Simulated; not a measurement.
Values are calculated unless marked as measured or tabulated.
Species: Hg. Configuration: [Hg]. Level of theory: Dirac Kohn-Sham, PBE, spin-unpolarised, spherical densities, finite nucleus; Fermi nuclear charge, rms radius 5.4648 fm (a radial shooting solver on a logarithmic mesh with Libxc functionals).

Normalised radial functions P(r) = r R(r) (large component), r in bohr:

```
   r/bohr * 5p1/2, o 5d5/2 (the largest magnitude, 1.07, reaches the edge; | marks zero, & curves that meet)
0.0007287                             &
  0.00115                             &
 0.001814                             &
 0.002862                             o*
 0.004516                             o*
 0.007124                             o *
  0.01124                             o   *
  0.01774                             o     *
  0.02798                             |o      *
  0.04415                             |  o  *
  0.06965                            *|     o
    0.109                  *          |      o
    0.172                        *    | o
   0.2714                     o       |             *
   0.4282                    o        |      *
   0.6756     *                       |        o
    1.066  *                          |                     o
    1.682                    *        |                 o
    2.653                            *|       o
    4.186                             * o
    6.605                             &
```

5p1/2: eigenvalue -79.878 eV, 3 radial nodes at r = 0.0656, 0.194, 0.477 bohr, <r> = 0.972 bohr, 90 % of the charge inside 1.41 bohr. 5d5/2: eigenvalue -9.166 eV, 2 radial nodes at r = 0.192, 0.553 bohr, <r> = 1.53 bohr, 90 % of the charge inside 2.40 bohr.

Cost: the run behind this took 0.21 s of wall time on one thread of Arm Neoverse N1. The host was shared with other jobs.
